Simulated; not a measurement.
Total energies of Ta(NEt)(OSiH3)3 (C2H14NO3Si3Ta) from the program at PBE-D4/def2-TZVP, gas phase (1 Eh = 27.2114 eV = 2625.5 kJ/mol). The reference geometry is relaxed at r2SCAN-D4/def2-SVP.

```csv
state,geometry,energy (Eh)
charge 0 singlet,reference,-1290.24196
charge 1 doublet,reference,-1289.93355
charge -1 doublet,reference,-1290.23043
charge -1 doublet,relaxed at r2SCAN-D4/def2-SVP,-1290.25477
charge 0 triplet,relaxed at r2SCAN-D4/def2-SVP,-1290.13239
```

In the def2 sets Ta takes a core potential; there is no spin–orbit coupling. Single mean-field runs in def2-TZVP are fitted with def2-universal-jkfit.

(1) Work out the vertical ionisation energy to the doublet.

(2) Work out the vertical electron affinity, to the doublet.

(3) Give the fundamental gap IE − EA, the Mulliken electronegativity (IE + EA)/2 and the hardness (IE − EA)/2.

(4) How much does the charge -1 doublet relax, and what is the adiabatic electron affinity?

(5) Which of the charge 0 states is lowest, and how far above it are the others?

(1) E(charge 1 doublet) − E(charge 0 singlet) = -1289.93355 − (-1290.24196) = 0.30841 Eh = 8.39 eV. For comparison, −ε of the highest occupied level is 5.78 eV at this level, 2.61 eV less.

(2) E(charge 0 singlet) − E(charge -1 doublet) = -1290.24196 − (-1290.23043) = -0.01153 Eh = -0.31 eV; negative, so the extra electron isn't bound. The basis lacks diffuse functions, which makes affinities too small.

(3) From the values in Eh: IE − EA = 0.30841 − (-0.01153) = 0.31994 Eh = 8.71 eV; (IE + EA)/2 = 4.04 eV; (IE − EA)/2 = 4.35 eV. The HOMO–LUMO gap of the same run is 4.49 eV, 4.22 eV smaller than the fundamental gap.

(4) Relaxation: -1290.23043 − (-1290.25477) = 0.02434 Eh = 0.66 eV. Adiabatic electron affinity: 0.01281 Eh = 0.35 eV, without zero-point energy. 

(5) The singlet. triplet: -1290.13239 − (-1290.24196) = 0.10957 Eh = 287.7 kJ/mol.

At PBE-D4/def2-TZVP the gap within one spin of the charge 1 doublet nearly closes, so an electron or hole may be smeared out by delocalisation error. At PBE-D4/def2-TZVP the highest occupied level of the charge -1 doublet lies above zero (up to 1.97 eV). By energy differences it is unbound by 0.31 eV (vertical, to the charge 0 singlet, at PBE-D4/def2-TZVP) and held by the finite basis. At PBE-D4/def2-TZVP the highest occupied level of the relaxed charge -1 doublet lies above zero (up to 0.52 eV). By energy differences its removal costs 0.35 eV (each at its own geometry, to the charge 0 singlet, at PBE-D4/def2-TZVP); self-interaction error and the lack of diffuse functions both raise the level.

Run times: 5 timed runs behind this (PBE-D4/def2-TZVP single point; inputs of 24 atoms) took 3.4 to 8.1 s of wall time each (median 6 s), on one NVIDIA H100 GPU, with 2 threads of AMD EPYC 7R13. Launch command: `dft run in.yaml --threads 2 --pin off --events-out ev --progress --plain --max-ram 22528MiB --backend cuda --devices 0, --max-vram 18GiB`. The hosts and some GPUs were shared with other jobs. The program was a development build.
